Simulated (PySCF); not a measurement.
Isomers of C7H8N2Si, mass 148.046 u with the commonest isotopes. Method: PBE0/pcSseg-1 in PySCF (dipole) on a GFN2-xTB geometry, gas phase. One conformer each, none proved a minimum here; rigid rotors.

Task: Order these by rotational constant C, smallest first.
A. `C#CC1=NN=CC([SiH3])=C1C`
B. `[CH2:1]=[C:2]1[CH2:3][C@@:4]([C:5]#[N:6])([CH2:7][C:8]#[N:9])[SiH2:10]1` with C3–C4–C7–C8 55°
C. `[N:1]#[C:2][c:3]1[cH:4][cH:5][cH:6][cH:7][c:8]1[SiH2:9][NH2:10]` with C7–C8–Si9–N10 -124°, C8–Si9–N10–H 171° and -54°

Result: A (614.1 MHz), C (680.9 MHz), B (788.3 MHz).

Task: Order these by rotational constant B, smallest first.
A. `[CH2:1]=[C:2]1[CH2:3][C@@:4]([C:5]#[N:6])([CH2:7][C:8]#[N:9])[SiH2:10]1` with C3–C4–C7–C8 55°
B. `[N:1]#[C:2][c:3]1[cH:4][cH:5][cH:6][cH:7][c:8]1[SiH2:9][NH2:10]` with C7–C8–Si9–N10 -124°, C8–Si9–N10–H 171° and -54°
C. `c1(c(C)c(nnc1)C#C)[SiH3]`

Result: C (857.7 MHz), B (1004 MHz), A (1147 MHz).

Task: Order these by dipole moment, largest first.
A. `C#Cc1nncc([SiH3])c1C`
B. `[CH2:1]=[C:2]1[CH2:3][C@@:4]([C:5]#[N:6])([CH2:7][C:8]#[N:9])[SiH2:10]1` with C3–C4–C7–C8 55°
C. `[N:1]#[C:2][c:3]1[cH:4][cH:5][cH:6][cH:7][c:8]1[SiH2:9][NH2:10]` with C7–C8–Si9–N10 -124°, C8–Si9–N10–H 171° and -54°

Result: A (4.59 D), C (3.25 D), B (1.50 D).

| SMILES | point group | Ia (u·Å²) | Ib (u·Å²) | Ic (u·Å²) | κ | μa (D) | μb (D) | μc (D) |
| --- | --- | --- | --- | --- | --- | --- | --- | --- |
| C=C1C[C@@](C#N)(CC#N)[SiH2]1 | C1 | 387.19 | 440.68 | 641.12 | 0.39 | 1.10 | 1.02 | 0.12 |
| N#Cc1ccccc1[SiH2]N | C1 | 286.35 | 503.22 | 742.21 | -0.40 | 2.32 | 2.26 | 0.30 |
| C#Cc1nncc([SiH3])c1C | near Cs | 242.61 | 589.24 | 822.89 | -0.67 | 2.10 | 4.08 | 0.04 |

Timing: 3 timed runs behind this (PBE0/pcSseg-1 NMR shielding; inputs of 18 atoms) needed 29 s to 1.7 min of wall time each, on one thread of AMD EPYC or Arm Neoverse N1 (where recorded). Some hosts were shared with other jobs, which can slow a run.
